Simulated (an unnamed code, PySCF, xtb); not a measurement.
Reaction R1 → P1, each structure at its B3LYP-D3(BJ)/def2-TZVP stationary point, reached from a drawn start; harmonic modes at that level show minima.
R1, ClGeH7OSi (SMILES Cl.[SiH3][O][GeH3]) (charge 0, multiplicity 1, Z-matrix in Å and degrees):
```
O
Si 1 1.6523
H 2 1.4763 1 107.30
H 2 1.4824 3 110.27 1 -120.03
H 2 1.4824 3 110.28 4 -119.94
Ge 1 1.8060 2 132.06 3 179.85
H 6 1.5290 1 104.54 2 -179.83
H 6 1.5360 7 112.89 1 116.18
H 6 1.5360 7 112.89 8 127.64
H 1 1.8145 2 116.36 3 -0.11
Cl 10 1.3048 7 111.80 6 -179.91
```
P1, ClGeH7OSi (SMILES O[SiH3].[Cl][GeH3]) (charge 0, multiplicity 1, Z-matrix in Å and degrees):
```
O
H 1 0.9652
Si 1 1.6510 2 117.56
H 3 1.4769 1 106.03 2 179.91
H 3 1.4834 4 109.90 1 -121.11
H 3 1.4848 4 109.50 5 -118.56
Cl 2 2.4132 1 145.37 3 -90.33
Ge 7 2.1957 2 84.03 1 -17.93
H 8 1.5286 7 106.51 2 -58.14
H 8 1.5290 9 113.21 7 -116.64
H 8 1.5329 9 112.46 10 -128.61
```

```json
[
 {"level": "GFN2-xTB", "reaction energy (kcal/mol)": "-14.86", "minus MP2/CBS(def2-TZVPPD, def2-QZVPPD) + ΔCCSD(T)/def2-TZVPPD": "-8.27"},
 {"level": "PBE/def2-TZVPPD", "reaction energy (kcal/mol)": "-8.09", "minus MP2/CBS(def2-TZVPPD, def2-QZVPPD) + ΔCCSD(T)/def2-TZVPPD": "-1.51"},
 {"level": "BLYP-D3(BJ)/def2-TZVPPD", "reaction energy (kcal/mol)": "-6.81", "minus MP2/CBS(def2-TZVPPD, def2-QZVPPD) + ΔCCSD(T)/def2-TZVPPD": "-0.23"},
 {"level": "r2SCAN/def2-TZVPPD", "reaction energy (kcal/mol)": "-7.56", "minus MP2/CBS(def2-TZVPPD, def2-QZVPPD) + ΔCCSD(T)/def2-TZVPPD": "-0.98"},
 {"level": "r2SCAN-D4/def2-TZVPPD", "reaction energy (kcal/mol)": "-7.50", "minus MP2/CBS(def2-TZVPPD, def2-QZVPPD) + ΔCCSD(T)/def2-TZVPPD": "-0.92"},
 {"level": "B97M-V/def2-TZVPPD", "reaction energy (kcal/mol)": "-7.66", "minus MP2/CBS(def2-TZVPPD, def2-QZVPPD) + ΔCCSD(T)/def2-TZVPPD": "-1.08"},
 {"level": "B3LYP/def2-TZVPPD", "reaction energy (kcal/mol)": "-7.29", "minus MP2/CBS(def2-TZVPPD, def2-QZVPPD) + ΔCCSD(T)/def2-TZVPPD": "-0.70"},
 {"level": "BHLYP-D4/def2-TZVPPD", "reaction energy (kcal/mol)": "-7.10", "minus MP2/CBS(def2-TZVPPD, def2-QZVPPD) + ΔCCSD(T)/def2-TZVPPD": "-0.52"},
 {"level": "M06-2X/def2-TZVPPD", "reaction energy (kcal/mol)": "-7.17", "minus MP2/CBS(def2-TZVPPD, def2-QZVPPD) + ΔCCSD(T)/def2-TZVPPD": "-0.59"},
 {"level": "wB97M-V/def2-TZVPPD", "reaction energy (kcal/mol)": "-7.86", "minus MP2/CBS(def2-TZVPPD, def2-QZVPPD) + ΔCCSD(T)/def2-TZVPPD": "-1.27"},
 {"level": "MP2/def2-SVPD", "reaction energy (kcal/mol)": "-3.96", "minus MP2/CBS(def2-TZVPPD, def2-QZVPPD) + ΔCCSD(T)/def2-TZVPPD": "2.63"},
 {"level": "MP2/CBS(def2-TZVPPD, def2-QZVPPD)", "reaction energy (kcal/mol)": "-6.29", "minus MP2/CBS(def2-TZVPPD, def2-QZVPPD) + ΔCCSD(T)/def2-TZVPPD": "0.30"},
 {"level": "CCSD(T)/def2-SVPD", "reaction energy (kcal/mol)": "-4.15", "minus MP2/CBS(def2-TZVPPD, def2-QZVPPD) + ΔCCSD(T)/def2-TZVPPD": "2.44"},
 {"level": "MP2/CBS(def2-TZVPPD, def2-QZVPPD) + ΔCCSD(T)/def2-TZVPPD", "reaction energy (kcal/mol)": "-6.58", "minus MP2/CBS(def2-TZVPPD, def2-QZVPPD) + ΔCCSD(T)/def2-TZVPPD": "0.00"}
]
```

 The comparison column counts from a level with limits of its own.

P less R. No zero-point or thermal terms; no spin–orbit coupling. One arrangement of each flexible species, with no search for the lowest. No counterpoise correction.

Frozen-core correlation throughout. In cc and def2 sets filled d and f shells under p-block atoms count as core. CBS(a, b) extrapolates the correlation energy as X⁻³ and adds the Hartree–Fock energy of set b.

Programs: unnamed code; PySCF for M06-2X and the D3/D4 terms; xtb for the GFN methods. No computed number here is a measurement.
